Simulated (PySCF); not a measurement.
Mean harmonic wavenumber (cm⁻¹) of eight compounds of closed-shell metals: PBE-D3(BJ) beside B3LYP-D3(BJ), computed with PySCF for isolated molecules in the bases named; differences from unrounded values. The eight are the first of their class met in an unordered collection, after screening for sound electronic states; none was chosen by its value. Each level has its own optimised geometry.

```csv
molecule,basis,B3LYP-D3(BJ)
"Zn(Br)(NMe2) (C2H6BrNZn), SMILES C[N](C)[Zn][Br]",def2-SVP,1322
"Zn(Br)(SeH) (BrHSeZn), SMILES [SeH][Zn][Br]",def2-SVP,616
"Al(H)(F)(OEt) (C2H6AlFO), SMILES CC[O][AlH][F]",def2-SVP,1296
"Al(Cl)2(SeH) (AlCl2HSe), SMILES [Cl][Al]([Cl])[SeH]",def2-SVP,572
"Ga(All)(H)2 (C3H7Ga), SMILES C(=C)[CH2][GaH2]",def2-SVP,1343
"Al(H)(Et)(vinyl) (C4H9Al), SMILES C=[CH][AlH][CH2]C",def2-SVP,1373
"Ga(Cl)2(OH)(OH2) (Cl₂GaH₃O₂), SMILES O.[OH][Ga]([Cl])[Cl] (of its parts, which are bonded in the computed structure), neutral, multiplicity 1",def2-SVP,1004
"Ga(F)2(OSiH3) (F2GaH3OSi), SMILES [F][Ga]([F])[O][SiH3]",def2-SVP,822
```

Q: Estimate the PBE-D3(BJ) values and say how PBE-D3(BJ) differs from B3LYP-D3(BJ) over the set. (An estimate is asked for; the answer gives what the named calculation found.)

A: 
```json
[
 {"molecule": "Zn(Br)(NMe2) (C2H6BrNZn), SMILES C[N](C)[Zn][Br]", "PBE-D3(BJ)": "1289", "difference": "-33"},
 {"molecule": "Zn(Br)(SeH) (BrHSeZn), SMILES [SeH][Zn][Br]", "PBE-D3(BJ)": "604", "difference": "-12"},
 {"molecule": "Al(H)(F)(OEt) (C2H6AlFO), SMILES CC[O][AlH][F]", "PBE-D3(BJ)": "1260", "difference": "-35"},
 {"molecule": "Al(Cl)2(SeH) (AlCl2HSe), SMILES [Cl][Al]([Cl])[SeH]", "PBE-D3(BJ)": "557", "difference": "-15"},
 {"molecule": "Ga(All)(H)2 (C3H7Ga), SMILES C(=C)[CH2][GaH2]", "PBE-D3(BJ)": "1315", "difference": "-28"},
 {"molecule": "Al(H)(Et)(vinyl) (C4H9Al), SMILES C=[CH][AlH][CH2]C", "PBE-D3(BJ)": "1336", "difference": "-36"},
 {"molecule": "Ga(Cl)2(OH)(OH2) (Cl₂GaH₃O₂), SMILES O.[OH][Ga]([Cl])[Cl] (of its parts, which are bonded in the computed structure), neutral, multiplicity 1", "PBE-D3(BJ)": "980", "difference": "-24"},
 {"molecule": "Ga(F)2(OSiH3) (F2GaH3OSi), SMILES [F][Ga]([F])[O][SiH3]", "PBE-D3(BJ)": "794", "difference": "-28"}
]
```
PBE-D3(BJ) lies below B3LYP-D3(BJ) in 8 and above it in 0 of the eight; the mean signed difference is -26 and the largest -36 cm⁻¹.
